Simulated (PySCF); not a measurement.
Ga(F)2(vinyl) (C2H3F2Ga), SMILES C=[CH][Ga]([F])[F].

Coordinates come from a B3LYP-D3(BJ)/def2-SVP optimisation. Other conformers were not sampled.

Two levels are set side by side: PBE/def2-TZVP (PySCF) and ωB97X/def2-TZVP (PySCF). Same geometry, gas phase. Differences are taken from unrounded values.

| quantity | ωB97X |
|---|---|
| orbital gap (eV) | 11.58 |
| highest occupied level (eV) | -11.28 |
| lowest empty level (eV) | 0.30 |
| dipole moment (D) | 3.66 |
| mean polarisability (bohr³) | 46.2 |

Question: What does PBE give, and how far is it from ωB97X? (An estimate is asked for; the answer gives what the named calculation found.)

Answer: 
| quantity | PBE | PBE minus ωB97X |
|---|---|---|
| orbital gap (eV) | 5.09 | -6.49 |
| highest occupied level (eV) | -7.75 | 3.53 |
| lowest empty level (eV) | -2.66 | -2.96 |
| dipole moment (D) | 3.56 | -0.10 |
| mean polarisability (bohr³) | 49.0 | 2.7 |

Without exact exchange PBE keeps part of each electron's self-repulsion, which lifts occupied levels and narrows the gap. PBE's more diffuse valence density responds more strongly to a field. Differences between two approximate levels are no errors against the true value.

Rough cost on one machine, each run with all the roots and properties that it gave: ωB97X against PBE within a factor of 2.
